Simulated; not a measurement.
The numbers below are computed, except where a source is named.
Isoelectronic series with 82 electrons, each ion in its NIST ground configuration. Code: a radial shooting solver on a logarithmic mesh with Libxc functionals. Model: scalar-relativistic Kohn-Sham, PBE, spin-polarised, spherical densities, finite nucleus; open shells are filled with parallel spins first (spin-orbit coupling, left out, can overturn this in heavy ions); Fermi nuclear charge, rms radius of each element as measured or else 0.836 A^(1/3) + 0.57 fm. Total energies (hartree) and orbital eigenvalues (eV) (* marks an orbital that is empty in some or all of the ions):

[
 {"ion": "Pb", "configuration": "[Hg] 6p2", "E (hartree)": "-20876.0816", "6p down*": "-2.7093", "6p up": "-3.9395", "6s down": "-11.3622"},
 {"ion": "Bi+", "configuration": "[Hg] 6p2", "E (hartree)": "-21524.0055", "6p down*": "-10.5746", "6p up": "-12.0381", "6s down": "-21.3481"},
 {"ion": "Po2+", "configuration": "[Hg] 6p2", "E (hartree)": "-22184.5091", "6p down*": "-20.2166", "6p up": "-21.8617", "6s down": "-33.1228"},
 {"ion": "At3+", "configuration": "[Hg] 6p2", "E (hartree)": "-22857.8820", "6p down*": "-31.2934", "6p up": "-33.0930", "6s down": "-46.3627"},
 {"ion": "Rn4+", "configuration": "[Hg] 6p2", "E (hartree)": "-23543.6919", "6p down*": "-43.6431", "6p up": "-45.5802", "6s down": "-60.9196"},
 {"ion": "Fr5+", "configuration": "[Hg] 6p2", "E (hartree)": "-24242.8296", "6p down*": "-57.1685", "6p up": "-59.2315", "6s down": "-76.7124"},
 {"ion": "Ra6+", "configuration": "[Hg] 6p2", "E (hartree)": "-24955.0362", "6p down*": "-71.8055", "6p up": "-73.9860", "6s down": "-93.6855"},
 {"ion": "Ac7+", "configuration": "[Hg] 6p2", "E (hartree)": "-25680.7736", "6p down*": "-87.5081", "6p up": "-89.7996", "6s down": "-111.8037"},
 {"ion": "Th8+", "configuration": "[Hg] 6p2", "E (hartree)": "-26419.3931", "6p down*": "-104.2425", "6p up": "-106.6399", "6s down": "-131.0363"},
 {"ion": "Pa9+", "configuration": "[Hg] 6p2", "E (hartree)": "-27172.3527", "6p down*": "-121.9815", "6p up": "-124.4808", "6s down": "-151.3730"},
 {"ion": "U10+", "configuration": "[Hg] 6p2", "E (hartree)": "-27938.1145", "6p down*": "-140.7056", "6p up": "-143.3034", "6s down": "-172.7893"},
 {"ion": "Np11+", "configuration": "[Hg] 6p2", "E (hartree)": "-28719.0366", "6p down*": "-160.3966", "6p up": "-163.0901", "6s down": "-195.2919"},
 {"ion": "Pu12+", "configuration": "[Hg] 6p2", "E (hartree)": "-29512.8460", "6p down*": "-181.0429", "6p up": "-183.8297", "6s down": "-218.8564"}
]

Time and hardware: 13 timed runs behind this needed 0.25 to 0.33 s of wall time each (median 0.3 s), on one thread (processor not recorded).
